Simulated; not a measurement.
`C[BH][SnH2][Cl]` + `CN[SiH3]` → `CBN(C)[SiH3]` + `[Cl][SnH3]` at 298.15 K and 1 bar (cleavage of the B–Sn bond).

Gas-phase electronic energies from the program, PBE0-D4/def2-TZVP geometries. CCSD(T)/CBS is the MP2 limit (def2-TZVPP, def2-QZVPP) plus CCSD(T) − MP2 in def2-TZVPP, frozen cores. def2 core potentials past Kr. For Sn outer-core shells are correlated without core-valence functions, which leaves a few kJ/mol of doubt a bond. One conformer a species, not always the lowest.

```tsv
species	CCSD(T)/CBS energy (Eh)	H − E (kJ/mol)	S (J/(mol·K))
`C[BH][SnH2][Cl]`	-740.27747	187.6	376.7
`CN[SiH3]`	-386.04948	224.3	300.3
`CBN(C)[SiH3]`	-450.75391	338.5	370.1
`[Cl][SnH3]`	-675.62576	69.1	276.0
```

H − E and S are ideal-gas, rigid-rotor, harmonic terms from PBE0-D4/def2-TZVP, for one conformer and one mirror image of each species. 1 Eh = 2625.50 kJ/mol, R = 8.31446 J/(mol·K).

Q: By hand: ΔE, ΔH, ΔS and ΔG.

A: ΔE = (-450.75391) + (-675.62576) − (-740.27747) − (-386.04948) = -0.05272 Eh = -138.4 kJ/mol. Δ(H − E) = 338.5 + 69.1 − 187.6 − 224.3 = -4.3, so ΔH = -142.7 kJ/mol. ΔS = 370.1 + 276.0 − 376.7 − 300.3 = -30.9 J/(mol·K). ΔG = -142.7 − 298.15 × (-30.9)/1000 = -133.5 kJ/mol.

Q: By hand: the equilibrium constant, and the temperature at which ΔG would vanish if ΔH and ΔS stayed fixed.

A: log₁₀ K = −ΔG/(RT ln 10) = 23.4. ΔG = 0 at ΔH/ΔS = 4618 K, far beyond where these terms or the molecules hold.

ΔH outweighs TΔS. A doubt of 5 kJ/mol in ΔE shifts log₁₀ K by 0.9 here. Other conformers and mirror images would add mixing entropy, several J/(mol·K) or more a flexible species. Modes under 60 cm⁻¹, often nearly free rotors, make the harmonic entropy too high. These are equilibria of isolated gas molecules and say nothing of rates. Largest T1 diagnostic: 0.012 (customary marks: 0.02 for closed shells, 0.045 for open ones).

Wall times of runs on species here (5 to 15 atoms): PBE0-D4/def2-TZVPP single point (4 runs), 1.1 to 5.5 s each; MP2/def2-QZVPP single point (4 runs), 4.4 to 35 s each; PBE0-D4/def2-TZVP relaxation (4 runs), 5.5 to 66 s each; CCSD(T)/def2-TZVPP single point (4 runs), 5.5 s to 9.7 min each; PBE0-D4/def2-TZVP vibrational analysis (4 runs), 15 s to 3.5 min each. They ran on 2 to 4 threads of AMD EPYC 7B13 or Intel Xeon 6975P-C (where recorded). Some hosts were shared, so the times are rough. The program was a development build.
